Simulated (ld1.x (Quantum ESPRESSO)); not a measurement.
**Logarithmic derivatives: selenium, PAW**

* Element: Se (Z = 34)
* Generator: ld1.x (Quantum ESPRESSO) 7.5
* Type: PAW
* Functional: revPBE
* Relativity: scalar-relativistic
* Frozen core: [Ar] 3d10
* Valence charge: 6
* Reference configuration: 4s2 4p3 (charge +1)
* Partial waves: 4s (bound): rcut 1.00, rcutus 1.30 bohr; 4s channel at -1 Ry: rcut 1.00, rcutus 1.30 bohr; 4p (bound): rcut 1.90, rcutus 2.10 bohr; 4p channel at 1.05 Ry: rcut 1.90, rcutus 2.10 bohr; 4d channel at 0.3 Ry: rcut 1.45, rcutus 1.95 bohr
* Local potential: all-electron potential smoothed inside 1.30 bohr (lloc = -1)
* Core correction: Bessel-smoothed model core inside 0.80 bohr
* Augmentation charge: PSQ, inside the norm-conserving radii

The phase is arctan(r·u′/u) with u = r·R(r), unwrapped; energies in Ry, scanned from -4 to 5 Ry. A pole is an energy at which the radial function vanishes at the test radius. The pseudo phase is shifted by a multiple of π to meet the all-electron one at the reference energy, and phase errors are pseudo minus all-electron; the curves can meet again beyond the range given. Levels narrower than the energy grid can be missing from the lists of poles.

Task: For each channel, where are the poles, and over which energies does the pseudopotential scatter like the atom?

Result:

```
channel  radius (bohr)  reference energy (Ry)  poles, all-electron  poles, pseudo  unbroken range about the reference energy with phases within 0.05 rad  phase error 1 Ry above the reference energy (rad)
      s           2.29                  -1.97                -0.89          -0.89                                                        the whole range                                             +0.000
      p           2.29                  -1.13                 0.50           0.50                                                              below 3.9                                             -0.000
      d           2.29                   0.30                 2.91           2.70                                                              below 3.7                                             -0.009
```

Note: ghost state, extra bound levels that the all-electron valence spectrum of the same l lacks: s at -96.8 eV. A true bound ghost makes a file unfit for plane-wave use.

Phases in the s channel:

```csv
E (Ry),all-electron,pseudo
-4.00,1.218,1.218
-3.76,1.182,1.182
-3.52,1.134,1.134
-3.28,1.063,1.063
-3.04,0.953,0.953
-2.80,0.758,0.758
-2.56,0.371,0.371
-2.32,-0.304,-0.305
-2.08,-0.896,-0.896
-1.84,-1.202,-1.202
-1.60,-1.363,-1.363
-1.36,-1.460,-1.460
-1.12,-1.525,-1.525
-0.88,-1.573,-1.573
-0.64,-1.611,-1.611
-0.40,-1.643,-1.643
-0.16,-1.671,-1.671
0.08,-1.698,-1.698
0.32,-1.723,-1.723
0.56,-1.749,-1.749
0.80,-1.776,-1.776
1.04,-1.805,-1.805
1.28,-1.838,-1.838
1.52,-1.876,-1.876
1.76,-1.922,-1.922
2.00,-1.980,-1.979
2.24,-2.054,-2.054
2.48,-2.157,-2.155
2.72,-2.303,-2.300
2.96,-2.519,-2.515
3.20,-2.837,-2.830
3.44,-3.241,-3.232
3.68,-3.628,-3.619
3.92,-3.916,-3.909
4.16,-4.109,-4.104
4.40,-4.240,-4.235
4.64,-4.331,-4.328
4.88,-4.399,-4.396
```

The run behind this took 1.3 s of wall time on one thread (processor not recorded).
